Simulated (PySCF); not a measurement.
Where the electron goes

Compound: C₄H₇N₃S.
Structure used (PBE0-D3(BJ)/def2-SVP), in Å, numbered top down from 1:
```xyz
15
C4H7N3S angstrom
C     -0.714   -0.859   -2.027
N      0.058    0.088   -1.261
C     -0.426    1.439   -1.128
C      1.369   -0.180   -1.045
C      2.070   -1.352   -1.330
N      3.367   -1.314   -0.955
N      3.783   -0.254   -0.425
S      2.478    0.923   -0.328
H     -0.422   -0.881   -3.094
H     -1.778   -0.595   -1.962
H     -0.593   -1.872   -1.616
H     -1.521    1.429   -1.038
H     -0.149    2.081   -1.986
H     -0.017    1.895   -0.213
H      1.670   -2.246   -1.805
```

Computed, not measured: TDDFT B3LYP/def2-SVPD, vertical, gas phase, core orbitals frozen in the response in PySCF.

Frontier orbitals with the atoms that hold most of them (Löwdin shares over 4%, at most four atoms; ? is withheld):

```csv
orbital,ε (eV),atoms
HOMO-3,-9.30,"C4 22%, N2 19%, N7 12%, N6 12%"
HOMO-2,-7.67,"S8 52%, N6 11%, C5 11%, C4 9%"
HOMO-1,-6.80,?
HOMO,-6.23,"N2 28%, C5 21%, N7 17%, C4 9%"
LUMO,-1.13,?
LUMO+1,-0.46,"S8 48%, N7 16%, C3 8%, C4 7%"
LUMO+2,0.01,"C1 18%, S8 16%, C3 11%, H11 7%"
```

Which atoms hold the HOMO-1, and with what shares?

N6 (bonded to C and N) 40%; N7 (bonded to N and S) 30%; S8 (bonded to C and N) 19%; C5 (bonded to C, N and H) 7%. By element: nitrogen 69% or more, sulfur 19%, carbon 7% or more.

Give the leading atoms of the LUMO.

N7 (bonded to N and S) 24%; N6 (bonded to C and N) 20%; S8 (bonded to C and N) 20%; C4 (bonded to C, N and S) 18%. By element: nitrogen 44% or more, sulfur 20%, carbon 18% or more.

How does S1 compare with the orbital gap of 5.10 eV?

S1 is at 4.34 eV (f = 0.0018), 0.76 eV below the gap, made of HOMO-1→LUMO (98%). Its leading pair isn't HOMO and LUMO; the energies of that pair differ by 5.67 eV. 

One configuration dominates each of S1 and S6. Which, and how do the shares of the two leading atoms of either orbital change from the occupied to the empty one?

- S1 (4.34 eV, f 0.0018), HOMO-1→LUMO (98%): N6 40% → 20%, N7 30% → 24%
- S6 (5.89 eV, f 0.0006), HOMO-2→LUMO+1 (93%): S8 52% → 48%, N6 11% → at most 8%, N7 at most 9% → 16%

Löwdin shares depend on the basis, the more so with diffuse functions.

The TDDFT B3LYP/def2-SVPD run behind this (15 atoms in its input) took 3.5 min on one thread of Intel Xeon Platinum 8259CL, with a peak memory of 0.94 GiB. The host was shared, so the time is rough.
